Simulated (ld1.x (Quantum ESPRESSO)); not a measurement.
Scattering properties, PAW potential for sulfur

* Element: S (Z = 16)
* Generator: ld1.x (Quantum ESPRESSO) 7.5
* Type: PAW
* Functional: PBE
* Relativity: scalar-relativistic
* Frozen core: [Ne]
* Valence charge: 6
* Reference configuration: 3s2 3p4
* Partial waves: 3s (bound): rcut 1.00, rcutus 1.98 bohr; 3s channel at -0.05 Ry: rcut 1.00, rcutus 1.98 bohr; 3p (bound): rcut 1.50, rcutus 1.95 bohr; 3p channel at 1.85 Ry: rcut 1.50, rcutus 1.95 bohr
* Local potential: all-electron potential smoothed inside 1.05 bohr (lloc = -2)
* Core correction: a·sin(br)/r model core, default radius (ld1.x builds one for every PAW set, though the input has nlcc=.false.)
* Augmentation charge: PSQ, inside the norm-conserving radii

The phase is arctan(r·u′/u) with u = r·R(r), unwrapped; energies in Ry, scanned from -3 to 5 Ry. A pole is an energy at which the radial function vanishes at the test radius. The pseudo phase is shifted by a multiple of π to meet the all-electron one at the reference energy, and phase errors are pseudo minus all-electron; the curves can meet again beyond the range given. Levels narrower than the energy grid can be missing from the lists of poles.

```csv
channel,radius (bohr),reference energy (Ry),"poles, all-electron","poles, pseudo",unbroken range about the reference energy with phases within 0.05 rad,phase error 1 Ry above the reference energy (rad)
s,2.16,-1.27,-0.06,-0.06,below 3.3,+0.000
p,2.16,-0.52,1.06,1.06,below 4.7,-0.000
```

Phases in the p channel:

```
E (Ry)  all-electron  pseudo
 -3.00         1.239   1.238
 -2.76         1.215   1.215
 -2.52         1.186   1.185
 -2.28         1.149   1.148
 -2.04         1.100   1.099
 -1.80         1.032   1.032
 -1.56         0.933   0.933
 -1.32         0.776   0.776
 -1.08         0.508   0.508
 -0.84         0.053   0.053
 -0.60        -0.512  -0.512
 -0.36        -0.931  -0.931
 -0.12        -1.175  -1.175
  0.12        -1.320  -1.320
  0.36        -1.415  -1.415
  0.60        -1.482  -1.482
  0.84        -1.532  -1.533
  1.08        -1.573  -1.573
  1.32        -1.607  -1.607
  1.56        -1.637  -1.637
  1.80        -1.665  -1.665
  2.04        -1.692  -1.692
  2.28        -1.718  -1.718
  2.52        -1.745  -1.745
  2.76        -1.773  -1.774
  3.00        -1.804  -1.805
  3.24        -1.840  -1.841
  3.48        -1.881  -1.883
  3.72        -1.932  -1.936
  3.96        -1.996  -2.003
  4.20        -2.081  -2.093
  4.44        -2.198  -2.222
  4.68        -2.369  -2.415
  4.92        -2.625  -2.710
```

Cost: the calculation behind this took 1.8 s of wall time on one thread (processor not recorded).
